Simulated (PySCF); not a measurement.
Isomers of C5H10FNSi2, mass 159.034 u with the commonest isotopes. Level of theory: PBE0/pcSseg-1 in PySCF (dipole) on a GFN2-xTB geometry, gas phase. One conformer each, none proved a minimum here; rigid rotors.

Question: Order these by radius of gyration √(Σ m r²/M), smallest first.
A. `[CH3:1][C@H:2]([SiH3:3])[SiH2:4]/[C:5]([C:6]#[N:7])=[CH:8]\[F:9]` with C1–C2–Si4–C5 -175°, C2–Si4–C5–C6 85°
B. `[CH2:1]=[CH:2][C@@H:3]([SiH2:4][C:5]#[N:6])[C@H:7]([F:8])[SiH3:9]` with C1–C2–C3–Si4 103°, C2–C3–Si4–C5 -70°, C2–C3–C7–F8 -91°
C. `[N:1]#[C:2][C:3]1([F:4])[SiH2:5][CH2:6][CH2:7][CH2:8][SiH2:9]1` with C2–C3–Si5–C6 -72°, C3–Si5–C6–C7 -56°, Si5–C6–C7–C8 68°, C6–C7–C8–Si9 -68°

Answer: C (2.089 Å), A (2.382 Å), B (2.430 Å).

Question: Order these by out-of-plane moment Σ m c² = (Ia + Ib − Ic)/2, largest first.
A. `[N:1]#[C:2][C:3]1([F:4])[SiH2:5][CH2:6][CH2:7][CH2:8][SiH2:9]1` with C2–C3–Si5–C6 -72°, C3–Si5–C6–C7 -56°, Si5–C6–C7–C8 68°, C6–C7–C8–Si9 -68°
B. `[CH2:1]=[CH:2][C@@H:3]([SiH2:4][C:5]#[N:6])[C@H:7]([F:8])[SiH3:9]` with C1–C2–C3–Si4 103°, C2–C3–Si4–C5 -70°, C2–C3–C7–F8 -91°
C. `[CH3:1][C@H:2]([SiH3:3])[SiH2:4]/[C:5]([C:6]#[N:7])=[CH:8]\[F:9]` with C1–C2–Si4–C5 -175°, C2–Si4–C5–C6 85°

Answer: A (141.78 u·Å²), B (111.45 u·Å²), C (110.31 u·Å²).

Question: Order these by dipole moment, largest first.
A. `[N:1]#[C:2][C:3]1([F:4])[SiH2:5][CH2:6][CH2:7][CH2:8][SiH2:9]1` with C2–C3–Si5–C6 -72°, C3–Si5–C6–C7 -56°, Si5–C6–C7–C8 68°, C6–C7–C8–Si9 -68°
B. `[CH3:1][C@H:2]([SiH3:3])[SiH2:4]/[C:5]([C:6]#[N:7])=[CH:8]\[F:9]` with C1–C2–Si4–C5 -175°, C2–Si4–C5–C6 85°
C. `[CH2:1]=[CH:2][C@@H:3]([SiH2:4][C:5]#[N:6])[C@H:7]([F:8])[SiH3:9]` with C1–C2–C3–Si4 103°, C2–C3–Si4–C5 -70°, C2–C3–C7–F8 -91°

Answer: A (4.60 D), C (3.69 D), B (2.89 D).

```csv
SMILES,point group,Ia (u·Å²),Ib (u·Å²),Ic (u·Å²),κ,μa (D),μb (D),μc (D)
C[C@H]([SiH3])[SiH2]/C(C#N)=C\F,C1,366.58,645.91,791.86,-0.61,2.07,1.73,1.02
N#CC1(F)[SiH2]CCC[SiH2]1,Cs,355.34,480.68,552.47,-0.46,4.29,0.00,1.66
C=C[C@@H]([SiH2]C#N)[C@H](F)[SiH3],C1,322.95,727.59,827.65,-0.82,3.48,1.23,0.08
```

Timing: 3 timed runs behind this (PBE0/pcSseg-1 NMR shielding; inputs of 19 atoms) needed 28 s to 2.3 min of wall time each, on one thread of various AMD EPYC, Arm Neoverse and Intel Xeon processors. The hosts were shared with other jobs.
